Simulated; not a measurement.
Removal energies from the uranium ion U6+, [Rn], by Delta-SCF beside the eigenvalue of the level emptied. Method: Dirac Kohn-Sham, PBE, spin-unpolarised, spherical densities, finite nucleus; Fermi nuclear charge, rms radius of each element as measured or else 0.836 A^(1/3) + 0.57 fm; computed with a radial shooting solver on a logarithmic mesh with Libxc functionals. Sub-shells are occupied by j as written (lower j first in brackets).

removed from,final configuration,Delta-SCF (eV),-eigenvalue (eV)
6p3/2,"[Hg] 6p(1/2: 2, 3/2: 3)",89.498,82.931
6p1/2,"[Hg] 6p(1/2: 1, 3/2: 4)",101.63,94.450
6s1/2,[Xe] 4f14 5d10 6s1 6p6,121.69,114.02
5d5/2,"[Xe] 4f14 5d(3/2: 4, 5/2: 5) 6s2 6p6",179.43,168.56

Time and hardware: 5 timed runs behind this took 0.18 s of wall time each, on one thread (processor not recorded).
